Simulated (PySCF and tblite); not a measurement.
The numbers below are computed, except where a source is named.
## Rotation: stationary points, barriers and rates

System: C5H7FSi, numbered as in [F:1][SiH2:2][CH:3]1[CH:4]=[CH:5][CH:6]=[CH:7]1.

Motion: rotation about the Si2–C3 bond (torsion F1–Si2–C3–C4 from 178° to 295°, rising). Level: PBE0/pcSseg-1 + D3(BJ) on GFN2-xTB stationary points, with GFN2-xTB thermal terms. Rates follow Eyring's equation with the number of equivalent paths and no tunnelling. Programs: tblite and PySCF.

```json
{"point": "start", "symmetry": "C1", "E(GFN2) kcal/mol": "0.0", "E(DFT) kcal/mol": "0.0", "ZPE change kcal/mol": "0.00", "lowest mode cm⁻¹": "58", "dipole D": "1.46"}
{"point": "saddle", "symmetry": "Cs", "E(GFN2) kcal/mol": "1.5", "E(DFT) kcal/mol": "4.1", "ZPE change kcal/mol": "-0.06", "lowest mode cm⁻¹": "56i", "dipole D": "1.30"}
{"point": "end", "symmetry": "C1", "E(GFN2) kcal/mol": "0.0", "E(DFT) kcal/mol": "0.0", "ZPE change kcal/mol": "0.00", "lowest mode cm⁻¹": "60", "dipole D": "1.46"}
```

```
Electronic barrier                                      : 4.1 kcal/mol
Barrier with zero-point energy                          : 4.0 kcal/mol
ΔH‡ (298 K)                                             : 3.5 kcal/mol
ΔS‡ (298 K, symmetry apart)                             : -3.7 cal/(mol K)
Paths                                                   : 1 equivalent path
End point                                               : the same structure with atoms interchanged, or its mirror image
Mean lifetime of the start against this motion at 298 K : 380 ps
Cost                                                    : 31 s on 1 thread of Arm Neoverse V2, on a host shared with other jobs (rough), peak memory 0.82 GiB, launched as `OMP_NUM_THREADS=1 python ens_run.py task.json out`
```

```json
{"T/K": "150", "ΔG‡ kcal/mol": "4.2", "k s⁻¹": "2.1×10⁶"}
{"T/K": "200", "ΔG‡ kcal/mol": "4.3", "k s⁻¹": "7.4×10⁷"}
{"T/K": "250", "ΔG‡ kcal/mol": "4.5", "k s⁻¹": "6.5×10⁸"}
{"T/K": "298", "ΔG‡ kcal/mol": "4.6", "k s⁻¹": "2.7×10⁹"}
{"T/K": "350", "ΔG‡ kcal/mol": "4.7", "k s⁻¹": "8×10⁹"}
{"T/K": "400", "ΔG‡ kcal/mol": "4.9", "k s⁻¹": "1.8×10¹⁰"}
{"T/K": "500", "ΔG‡ kcal/mol": "5.2", "k s⁻¹": "5.6×10¹⁰"}
```

ΔG and ΔG‡ leave out symmetry numbers and mirror images; rates count paths: 1 out.
